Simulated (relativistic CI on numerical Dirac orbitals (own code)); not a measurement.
Slater and spin-orbit integrals, Lr46+

These numbers are calculated, not measured: Dirac-Coulomb-Breit CI, separate exchange-only KLI orbitals for each configuration, QED by a radiative potential, unscaled Slater integrals (own radial code, finite nucleus).

Slater integrals F^k, G^k are unscaled and averaged over j, outside the closed core [Ar] 3d10; ζ comes from projecting the Hamiltonian with its Breit term on Σ l·s of the shell.

- 4s2.4p6.4d10.4f11: F^2(4f,4f) = 391290, F^4(4f,4f) = 255790, F^6(4f,4f) = 187300, ζ(4f) = 55680 cm⁻¹; <r>(4f) = 0.2698, <r^2>(4f) = 0.08308 (bohr units).
- 4s2.4p6.4d9.4f12: ζ(4d) = 272890, F^2(4f,4f) = 390780, F^4(4f,4f) = 255430, F^6(4f,4f) = 187030, F^2(4d,4f) = 348950, F^4(4d,4f) = 226460, G^1(4d,4f) = 358260, G^3(4d,4f) = 246370, G^5(4d,4f) = 180780, ζ(4f) = 55352 cm⁻¹; <r>(4d) = 0.2876, <r^2>(4d) = 0.09485, <r>(4f) = 0.2701, <r^2>(4f) = 0.08327 (bohr units).
- 4s2.4p6.4d10.4f10.5s: F^2(4f,4f) = 393690, F^4(4f,4f) = 257460, F^6(4f,4f) = 188560, ζ(4f) = 56454, G^3(4f,5s) = 55046 cm⁻¹; <r>(4f) = 0.2684, <r^2>(4f) = 0.0822, <r>(5s) = 0.4744, <r^2>(5s) = 0.2515 (bohr units).

Averages of the first 10 configurations, taken without configuration mixing, which lowers the lowest level and can move excited configurations by several eV; other configurations of the list can lie among them:

```json
{"Configuration": "4s2.4p6.4d10.4f11", "Parity": "odd", "States": "364", "Average energy above the lowest level (eV)": "41.7"}
{"Configuration": "4s2.4p6.4d9.4f12", "Parity": "even", "States": "910", "Average energy above the lowest level (eV)": "505.1"}
{"Configuration": "4s2.4p6.4d10.4f10.5s", "Parity": "even", "States": "2002", "Average energy above the lowest level (eV)": "420.7"}
{"Configuration": "4s2.4p6.4d8.4f13", "Parity": "odd", "States": "630", "Average energy above the lowest level (eV)": "972.2"}
{"Configuration": "4s2.4p6.4d10.4f9.5s2", "Parity": "odd", "States": "2002", "Average energy above the lowest level (eV)": "815.9"}
{"Configuration": "4s2.4p6.4d10.4f10.5p", "Parity": "odd", "States": "6006", "Average energy above the lowest level (eV)": "630.7"}
{"Configuration": "4s2.4p5.4d10.4f12", "Parity": "odd", "States": "546", "Average energy above the lowest level (eV)": "1038.8"}
{"Configuration": "4s2.4p6.4d10.4f10.5d", "Parity": "even", "States": "10010", "Average energy above the lowest level (eV)": "851.2"}
{"Configuration": "4s2.4p4.4d10.4f13", "Parity": "odd", "States": "210", "Average energy above the lowest level (eV)": "2037.1"}
{"Configuration": "4s.4p6.4d10.4f12", "Parity": "even", "States": "182", "Average energy above the lowest level (eV)": "1564.1"}
```

The run behind this took 1.8 s of wall time on one thread (processor not recorded).
